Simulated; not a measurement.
A nudged elastic band was laid between two geometries of C$_{2}$H$_{4}$SSeSi (9 atoms, charge 0, multiplicity 1).

Computed with RKS B3LYP-D4/def2-SVP.

```yaml
movable_images: 5
climbing_image: yes
spring: 5.0 eV/Å²
optimiser: quadratic models (default)
start_path: through a guess of the saddle point
force_threshold: 0.05 eV/Å
iteration_limit: 60
end_points: relaxed
```

Image 0:

```xyz
9
Properties=species:S:1:pos:R:3
Si -1.056 -0.717 -0.352
C 0.381 0.027 0.641
S 2.134 -0.465 0.138
C 1.261 1.032 0.057
Se 1.377 2.709 -0.442
H -2.286 0.086 -0.101
H -0.687 -0.689 -1.791
H -1.278 -2.119 0.102
H 0.242 0.090 1.732
```

Image 6:

```xyz
9
Properties=species:S:1:pos:R:3
Si -1.018 -0.687 -0.551
C 0.563 -0.266 0.454
S 1.356 -1.437 1.306
C 1.088 1.091 0.477
Se 0.349 2.459 -0.385
H -2.178 0.095 -0.041
H -0.802 -0.399 -1.996
H -1.266 -2.140 -0.358
H 1.997 1.238 1.078
```

**Question.** Which bonds break or form, and what moves?

**Answer.** Bonds broken: C2–H9, S3–C4. Bonds formed: C4–H9.

**Question.** What energy profile does the band end with?

**Answer.** It converged. The highest image is number 1 of 0 to 6, 212.7 kJ/mol above the first end and 209.1 kJ/mol above the last; the last end lies 3.5 kJ/mol above the first. Neighbouring images differ by up to 2.2 eV, so the band resolves the path poorly. A vibrational analysis at the climbing image gives one clearly imaginary mode, 1155i cm⁻¹: a first-order saddle point. The orbitals stay closed-shell, which can raise the energy where a bond breaks towards radicals; this wasn't checked here.

| image | path coordinate (Å) | energy (kJ/mol) | C2–H9 (Å) | S3–C4 (Å) | C4–H9 (Å) |
| --- | --- | --- | --- | --- | --- |
| 0 | 0.00 | 0.0 | 1.10 | 1.73 | 2.18 |
| 1 | 1.46 | 212.7 | 1.29 | 2.65 | 1.40 |
| 2 | 2.31 | 42.2 | 2.03 | 2.71 | 1.10 |
| 3 | 3.17 | 30.4 | 2.18 | 2.69 | 1.10 |
| 4 | 4.02 | 14.8 | 2.18 | 2.66 | 1.10 |
| 5 | 4.87 | 5.3 | 2.17 | 2.67 | 1.10 |
| 6 | 5.73 | 3.5 | 2.17 | 2.67 | 1.10 |

**Question.** What is the geometry of the highest image?

**Answer.** 
```xyz
9
Properties=species:S:1:pos:R:3:forces:R:3
Si -1.036 -0.784 -0.406 0.00 0.00 0.00
C 0.636 -0.048 0.158 0.00 0.00 0.00
S 2.032 -1.095 0.143 0.00 0.00 0.00
C 0.911 1.308 0.219 0.00 -0.01 0.00
Se 1.380 2.944 0.222 0.00 0.00 -0.01
H -2.155 0.169 -0.138 0.00 0.00 0.00
H -0.915 -1.028 -1.865 0.00 0.00 0.00
H -1.216 -2.043 0.356 0.00 0.00 0.00
H 0.451 0.531 1.293 0.00 0.00 0.00
```

Time of the run: 9 min on 2 threads of Intel(R) Xeon(R) Platinum 8259CL CPU @ 2.50GHz (Skylake/Cascade Lake) (shared host), peak memory 0.35 GiB.
